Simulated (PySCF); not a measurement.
# Dipole response of Ra (radium, neutral)

[Rn] 7s2, closed-shell 1S. Computed with PySCF 2.14 in aug-cc-pwCVTZ-X2C with one added diffuse shell each of s, p, d, f type (13s12p10d6f, 141 functions), with scalar relativity by spin-free X2C-1e. Coupled (time-dependent) response in atomic units; α is the mean over directions.

```
method  mean α (bohr³)  C₆ (like pair)  S(−4)
   UHF           300.0            6466  37410
```

S(−4) is the Cauchy moment in α(ω) = α(0) + S(−4) ω² + …

Reference α: 246 ± 4 bohr³ (recommended; Schwerdtfeger and Nagle, table of static dipole polarizabilities (2023 update)).

Hartree-Fock lies above the reference because it lacks correlation, which contracts the outer shell.

α(iu) at UHF:

```csv
u (hartree),α(iu) (bohr³)
0,300.0
0.0500,229.7
0.100,138.6
0.200,59.76
0.300,34.82
0.500,18.37
0.750,11.23
1.00,7.802
1.50,4.510
2.00,3.000
3.00,1.657
5.00,0.7478
```

Spin-orbit coupling, which splits the p, d and f shells strongly at this Z, is absent.
